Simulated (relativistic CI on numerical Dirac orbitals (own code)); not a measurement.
**Inner-shell lines of Fl LXXX**

These numbers are calculated, not measured: Dirac-Coulomb-Breit CI, KLI orbitals optimised for each configuration, model QED (radiative potential, 1s self-energy scaled to tabulated hydrogen-like ionisation energies up to Z = 110 and extrapolated), unscaled Slater integrals (own radial code, finite nucleus).

Configurations in the expansion (outside the closed core [Ar]): 3d¹⁰4s²4p⁵, 3d⁹4s²4p⁶, 3d⁹4s²4p⁵4f, 3d⁹4s²4p⁵5p, 3d⁹4s4p⁶4f, 3d⁹4s4p⁶5p, 3d¹⁰4s4p⁶. Levels of other configurations are missing.

The table holds the strongest lines. The upper levels have an inner-shell vacancy. Auger decay, open to those above the ionisation limit, is not computed, and radiative decays to configurations outside the model are missing too. Absolute energies can be off by a few tenths of a per cent, so close lines can change order. LS names give the leading component, which can be well under half, for lower levels too. Brackets number the levels in order of energy.

```csv
E (eV),Upper,Lower,A (s⁻¹),gA (s⁻¹)
4581.9,3d⁹4s²4p⁶ ²D3/2 [5],3d¹⁰4s²4p⁵ ²P°1/2 [2],6.64e+13,2.66e+14
5121.1,3d⁹4s²4p⁶ ²D5/2 [4],3d¹⁰4s²4p⁵ ²P°3/2 [1],4.22e+13,2.53e+14
6065.4,3d⁹4s²4p⁵4f ²D5/2 [46],3d¹⁰4s²4p⁵ ²P°3/2 [1],2.22e+15,1.33e+16
6067.5,3d⁹4s²4p⁵4f ²S1/2 [47],3d¹⁰4s²4p⁵ ²P°3/2 [1],2.25e+15,4.49e+15
6069.5,3d⁹4s²4p⁵4f ²P3/2 [48],3d¹⁰4s²4p⁵ ²P°3/2 [1],2.25e+15,8.98e+15
6071.7,3d⁹4s4p⁶4f ²P°3/2 [132],3d¹⁰4s4p⁶ ²S1/2 [3],2.25e+15,8.99e+15
6071.9,3d⁹4s²4p⁵4f ²P1/2 [101],3d¹⁰4s²4p⁵ ²P°1/2 [2],2.29e+15,4.59e+15
6073.3,3d⁹4s4p⁶4f ²P°1/2 [133],3d¹⁰4s4p⁶ ²S1/2 [3],2.22e+15,4.44e+15
6073.6,3d⁹4s²4p⁵4f ²D3/2 [102],3d¹⁰4s²4p⁵ ²P°1/2 [2],2.24e+15,8.94e+15
6496.7,3d⁹4s²4p⁵4f ²S1/2 [61],3d¹⁰4s²4p⁵ ²P°3/2 [1],2.38e+15,4.76e+15
6501.2,3d⁹4s²4p⁵4f ²D5/2 [62],3d¹⁰4s²4p⁵ ²P°3/2 [1],2.38e+15,1.43e+16
6502.7,3d⁹4s²4p⁵4f ²P3/2 [63],3d¹⁰4s²4p⁵ ²P°3/2 [1],2.36e+15,9.46e+15
6505.1,3d⁹4s4p⁶4f ²P°1/2 [178],3d¹⁰4s4p⁶ ²S1/2 [3],2.44e+15,4.88e+15
6506.9,3d⁹4s4p⁶4f ²P°3/2 [179],3d¹⁰4s4p⁶ ²S1/2 [3],2.32e+15,9.27e+15
6507.5,3d⁹4s²4p⁵4f ²D3/2 [140],3d¹⁰4s²4p⁵ ²P°1/2 [2],2.41e+15,9.66e+15
6514.2,3d⁹4s²4p⁵4f ²P1/2 [141],3d¹⁰4s²4p⁵ ²P°1/2 [2],2.47e+15,4.93e+15
6528.9,3d⁹4s²4p⁵4f ²P1/2 [71],3d¹⁰4s²4p⁵ ²P°3/2 [1],8.81e+13,1.76e+14
6531.7,3d⁹4s4p⁶4f ²P°3/2 [182],3d¹⁰4s4p⁶ ²S1/2 [3],1.08e+14,4.32e+14
6536.6,3d⁹4s²4p⁵4f ²D3/2 [76],3d¹⁰4s²4p⁵ ²P°3/2 [1],4.55e+13,1.82e+14
7779.1,3d⁹4s²4p⁵5p ²D5/2 [176],3d¹⁰4s²4p⁵ ²P°3/2 [1],3.34e+13,2.00e+14
```

Timing: the run behind this took 0.8 s of wall time on one thread (processor not recorded).
